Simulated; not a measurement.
Values are calculated unless marked as measured or tabulated.
Species: the chromium ion Cr2+. Configuration: [Ar] 3d4.

Level of theory: Dirac Kohn-Sham, BP86, spin-unpolarised, spherical densities, point nucleus; open shells fill j = l - 1/2 first (a radial shooting solver on a logarithmic mesh with Libxc functionals).

Energy parts (Ry):
total: -2100.17180
kinetic: 2124.96344
electron-nucleus: -4981.09960
Hartree: 852.98259
exchange-correlation: -97.01823

Orbitals (lengths in bohr, moments of r in powers of bohr; r(max) is where P^2 peaks):
| orbital | occ. | eigenvalue (Ry) | <r> | <r^4> | r(max) | <1/r> |
|---|---|---|---|---|---|---|
| 1s1/2 | 2 | -433.8836 | 0.06354 | 0.00007585 | 0.04160 | 23.89 |
| 2s1/2 | 2 | -50.61465 | 0.2929 | 0.01806 | 0.2435 | 5.068 |
| 2p1/2 | 2 | -43.21176 | 0.2579 | 0.01379 | 0.1961 | 5.008 |
| 2p3/2 | 4 | -42.57583 | 0.2608 | 0.01432 | 0.1984 | 4.932 |
| 3s1/2 | 2 | -6.99060 | 0.8978 | 1.403 | 0.7757 | 1.575 |
| 3p1/2 | 2 | -4.93457 | 0.9508 | 1.985 | 0.7915 | 1.448 |
| 3p3/2 | 4 | -4.85859 | 0.9595 | 2.058 | 0.7983 | 1.431 |
| 3d3/2 | 4 | -1.68632 | 1.222 | 8.826 | 0.8181 | 1.087 |
| 3d5/2 | 0 | -1.67934 | 1.226 | 8.942 | 0.8205 | 1.083 |

The highest occupied level is 3d3/2 at -22.944 eV. Summed over all electrons, <r^2> = 16.72 bohr^2, which gives a Langevin (diamagnetic) susceptibility term of -13.2 x 10^-6 cm^3/mol. For comparison, the ionisation energy in NIST's Atomic Spectra Database is 30.96 eV (measured). In exact Kohn-Sham theory the highest level is minus the ionisation energy, but local and semilocal functionals leave it too shallow, through self-interaction and a potential that decays too fast; potentials with the right tail come closer. The density falls to 0.001 e/bohr^3 at r = 3.12 bohr.

Beside tabulated values, note that spin-unpolarised runs miss the spin-polarisation part of the exchange energy of open shells.

Time and hardware: the calculation behind this needed 0.08 s of wall time on one thread (processor not recorded).
